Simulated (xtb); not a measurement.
xtb input (GFN2-xTB):

```bash
xtb mol.xyz --gfn 2 --sp --chrg 1 --uhf 0
```
mol.xyz:
```
2

Ba    -0.00000000    -0.00000000    -0.60464707
Cl     0.00000000     0.00000000     1.99177858
```

Output:

```
           -------------------------------------------------
          |                Calculation Setup                |
           -------------------------------------------------

           -------------------------------------------------
          |                 G F N 2 - x T B                 |
           -------------------------------------------------

        Reference                      10.1021/acs.jctc.8b01176
      * Hamiltonian:
        H0-scaling (s, p, d)           1.850000    2.230000    2.230000
        zeta-weighting                 0.500000
      * Dispersion:
        s8                             2.700000
        a1                             0.520000
        a2                             5.000000
        s9                             5.000000
      * Repulsion:
        kExp                           1.500000    1.000000
        rExp                           1.000000
      * Coulomb:
        alpha                          2.000000
        third order                    shell-resolved
        anisotropic                    true
        a3                             3.000000
        a5                             4.000000
        cn-shift                       1.200000
        cn-exp                         4.000000
        max-rad                        5.000000

          ...................................................
          :                      SETUP                      :
          :.................................................:
          :  # basis functions                  20          :
          :  # atomic orbitals                  18          :
          :  # shells                            6          :
          :  # electrons                         8          :
          :  max. iterations                   250          :
          :  Hamiltonian                  GFN2-xTB          :
          :  restarted?                      false          :
          :  GBSA solvation                  false          :
          :  PC potential                    false          :
          :  electronic temp.          300.0000000     K    :
          :  accuracy                    1.0000000          :
          :  -> integral cutoff          0.2500000E+02      :
          :  -> integral neglect         0.1000000E-07      :
          :  -> SCF convergence          0.1000000E-05 Eh   :
          :  -> wf. convergence          0.1000000E-03 e    :
          :  Broyden damping             0.4000000          :
          :  net charge                          1          :
          :  unpaired electrons                  0          :
          ...................................................

 iter      E             dE          RMSdq      gap      omega  full diag
   1      3.6101623  0.361016E+01  0.210E+02    2.81       0.0  T
   2     -4.0092654 -0.761943E+01  0.745E+01   17.90       1.0  T
   3     -4.0981666 -0.889012E-01  0.652E+01   13.73       1.0  T
   4     -4.3743978 -0.276231E+00  0.620E+01    3.13       1.0  T
   5     -4.1668792  0.207519E+00  0.526E+01    8.05       1.0  T
   6     -1.2459749  0.292090E+01  0.148E+02    1.04       1.0  T
   7     -0.5799797  0.665995E+00  0.161E+02    1.17       1.0  T
   8     -4.2213526 -0.364137E+01  0.248E+01    5.70       1.0  T
   9     -3.8590283  0.362324E+00  0.226E+01    0.50       1.0  T
  10     -3.8742418 -0.152135E-01  0.227E+01    0.49       1.0  T
  11     -3.7115783  0.162664E+00  0.246E+01    0.53       1.0  T
  12     -3.8386922 -0.127114E+00  0.229E+01    0.50       1.0  T
  13     -3.8234176  0.152746E-01  0.232E+01    0.50       1.0  T
  14     -3.9613261 -0.137909E+00  0.221E+01    0.47       1.0  T
  15     -3.9825708 -0.212447E-01  0.220E+01    0.46       1.0  T
  16     -4.0367378 -0.541671E-01  0.214E+01    0.46       1.0  T
  17     -4.3500877 -0.313350E+00  0.182E+01    0.62       1.0  T
  18     -4.5865003 -0.236413E+00  0.177E+01    0.97       1.0  T
  19     -4.6177018 -0.312015E-01  0.204E+01    1.29       1.0  T
  20     -4.6175524  0.149383E-03  0.191E+01    1.18       1.0  T
  21     -4.6132788  0.427364E-02  0.177E+01    1.39       1.0  T
  22     -4.6129670  0.311762E-03  0.145E+01    1.40       1.0  T
  23     -4.6194448 -0.647783E-02  0.112E+01    1.31       1.0  T
  24     -4.6191380  0.306845E-03  0.841E+00    1.33       1.0  T
  25     -4.6214546 -0.231664E-02  0.528E+00    1.26       1.0  T
  26     -4.6215583 -0.103706E-03  0.357E+00    1.28       1.0  T
  27     -4.6215789 -0.205418E-04  0.180E+00    1.25       1.0  T
  28     -4.6217797 -0.200816E-03  0.995E-01    1.27       1.0  T
  29     -4.6216666  0.113105E-03  0.393E-01    1.26       1.0  T
  30     -4.6217973 -0.130698E-03  0.970E-02    1.27       1.0  T
  31     -4.6217717  0.255734E-04  0.178E-01    1.27       1.0  T
  32     -4.6217979 -0.261519E-04  0.719E-02    1.28       1.0  T
  33     -4.6217964  0.142185E-05  0.900E-02    1.27       1.0  T
  34     -4.6217966 -0.113051E-06  0.343E-02    1.28       2.1  T
  35     -4.6217979 -0.131525E-05  0.115E-02    1.28       6.2  T
  36     -4.6217979  0.374581E-08  0.337E-03    1.28      21.0  T
  37     -4.6217979 -0.132794E-07  0.346E-03    1.27      20.4  T
  38     -4.6217979 -0.339801E-08  0.314E-03    1.27      22.5  T
  39     -4.6217979 -0.102948E-07  0.766E-04    1.27      92.3  T
  40     -4.6217979 -0.379507E-09  0.174E-04    1.27     405.4  T

   *** convergence criteria satisfied after 40 iterations ***

         #    Occupation            Energy/Eh            Energy/eV
      -------------------------------------------------------------
         1        2.0000           -1.2413805             -33.7797
         2        2.0000           -0.6773974             -18.4329
         3        2.0000           -0.6474207             -17.6172
         4        2.0000           -0.6474207             -17.6172 (HOMO)
         5                         -0.6005680             -16.3423 (LUMO)
         6                         -0.4569968             -12.4355
         7                         -0.4569968             -12.4355
         8                         -0.3468805              -9.4391
         9                         -0.1955385              -5.3209
       ...                                ...                  ...
        18                          0.2186641               5.9502
      -------------------------------------------------------------
                  HL-Gap            0.0468528 Eh            1.2749 eV
             Fermi-level           -0.6236777 Eh          -16.9711 eV

 SCC (total)                   0 d,  0 h,  0 min,  0.006 sec
 SCC setup                      ...        0 min,  0.000 sec (  2.085%)
 Dispersion                     ...        0 min,  0.000 sec (  0.561%)
 classical contributions        ...        0 min,  0.000 sec (  0.375%)
 integral evaluation            ...        0 min,  0.001 sec (  9.177%)
 iterations                     ...        0 min,  0.004 sec ( 75.105%)
 molecular gradient             ...        0 min,  0.001 sec ( 10.692%)
 printout                       ...        0 min,  0.000 sec (  1.606%)

         :::::::::::::::::::::::::::::::::::::::::::::::::::::
         ::                     SUMMARY                     ::
         :::::::::::::::::::::::::::::::::::::::::::::::::::::
         :: total energy              -4.620198819389 Eh    ::
         :: gradient norm              0.006169283663 Eh/a0 ::
         :: HOMO-LUMO gap              1.274928515168 eV    ::
         ::.................................................::
         :: SCC energy                -4.621797898246 Eh    ::
         :: -> isotropic ES            0.154693963879 Eh    ::
         :: -> anisotropic ES         -0.001923701080 Eh    ::
         :: -> anisotropic XC          0.000914500154 Eh    ::
         :: -> dispersion             -0.001147228192 Eh    ::
         :: repulsion energy           0.001599078857 Eh    ::
         :: add. restraining           0.000000000000 Eh    ::
         :: total charge               1.000000000039 e     ::
         :::::::::::::::::::::::::::::::::::::::::::::::::::::

           -------------------------------------------------
          |                Property Printout                |
           -------------------------------------------------

    * Orbital Energies and Occupations

         #    Occupation            Energy/Eh            Energy/eV
      -------------------------------------------------------------
         1        2.0000           -1.2413805             -33.7797
         2        2.0000           -0.6773974             -18.4329
         3        2.0000           -0.6474207             -17.6172
         4        2.0000           -0.6474207             -17.6172 (HOMO)
         5                         -0.6005680             -16.3423 (LUMO)
         6                         -0.4569968             -12.4355
         7                         -0.4569968             -12.4355
         8                         -0.3468805              -9.4391
         9                         -0.1955385              -5.3209
        10                         -0.1955385              -5.3209
        11                         -0.1946651              -5.2971
        12                         -0.1900867              -5.1725
        13                         -0.1900867              -5.1725
        14                         -0.1804507              -4.9103
        15                         -0.1804507              -4.9103
       ...                                ...                  ...
        18                          0.2186641               5.9502
      -------------------------------------------------------------
                  HL-Gap            0.0468528 Eh            1.2749 eV
             Fermi-level           -0.6236777 Eh          -16.9711 eV

     #   Z          covCN         q      C6AA      α(0)
     1  56 Ba       0.683     0.832  3998.814   287.680
     2  17 Cl       0.683     0.168    93.867    14.817

 Mol. C6AA /au·bohr⁶  :       4934.398836
 Mol. C8AA /au·bohr⁸  :    1337122.988494
 Mol. α(0) /au        :        302.497650

Wiberg/Mayer (AO) data.
largest (>0.10) Wiberg bond orders for each atom

 ---------------------------------------------------------------------------
     #   Z sym  total        # sym  WBO       # sym  WBO       # sym  WBO
 ---------------------------------------------------------------------------
     1  56 Ba   1.612 --     2 Cl   1.612
     2  17 Cl   1.612 --     1 Ba   1.612
 ---------------------------------------------------------------------------

Topologies differ in total number of bonds
Writing topology from bond orders to xtbtopo.mol

molecular dipole:
                 x           y           z       tot (Debye)
 q only:        0.000       0.000      -0.316
   full:       -0.000      -0.000      -0.719       1.827
molecular quadrupole (traceless):
                xx          xy          yy          xz          yz          zz
 q only:       -1.736       0.000      -1.736       0.000       0.000       3.472
  q+dip:       -3.187       0.000      -3.187      -0.000       0.000       6.373
   full:       -2.146       0.000      -2.146      -0.000       0.000       4.292

           -------------------------------------------------
          | TOTAL ENERGY               -4.620198819389 Eh   |
          | GRADIENT NORM               0.006169283663 Eh/α |
          | HOMO-LUMO GAP               1.274928515168 eV   |
           -------------------------------------------------

------------------------------------------------------------------------
------------------------------------------------------------------------
 total:
 SCF:
Note: The following floating-point exceptions are signalling: IEEE_UNDERFLOW_FLAG IEEE_DENORMAL
normal termination of xtb
```
